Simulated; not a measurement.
Input: A basis named .json is the Basis Set Exchange file of that set.

Input:
```yaml
crystal:
  periodic: [false, false, false]
  atoms:
    - {symbol: Mg, position_ang: [0.00000000, 0.00000000, 0.00000000]}
basis:
  gaussian:
    orbitals: def2-TZVPPD.json
magnetization: {spin_polarized: true, initial_magnetization: 2}
correlation: {method: ccsd_t, electrons: outside_noble_gas}
scf: {lower_state_search: full}
```

**Question.** The run holds the Mg atom in the triplet state (3s¹3p¹), an excited state; the ground state is the 3s² singlet. Predict the final energy.

**Answer.** -199.54432 Eh (CCSD(T)/def2-TZVPPD, triplet Mg, unrestricted reference). The basis has 35 functions.
